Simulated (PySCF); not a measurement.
## Nuclear repulsion and electron count by hand

System: OSi, triplet, at a GFN2-xTB geometry (the spin is typed, not shown lowest). Level: MP2/6-31G** (PySCF). Sums are taken with unrounded values, so a last digit can differ.

Coordinates (Å):

```
atom        x        y         z
----  -------  -------  --------
Si1   0.00000  0.00000  -0.55810
O2    0.00000  0.00000   0.97667
```

Q: Work out the nuclear repulsion energy and the numbers of alpha and beta electrons.

A: In atomic units each pair adds Z_i Z_j / r_ij, with r in bohr (1 bohr = 0.529177 Å).
| pair | r (Å) | r (bohr) | Z_i Z_j | term (Eh) |
|---|---|---|---|---|
| Si1-O2 | 1.5348 | 2.9003 | 112 | 38.6167 |
The sum is 38.6167 Eh; PySCF gives 38.6167 Eh. The atomic numbers add up to 22, so at charge +0 there are 22 electrons; multiplicity 3 means 2 unpaired, so 12 alpha and 10 beta.
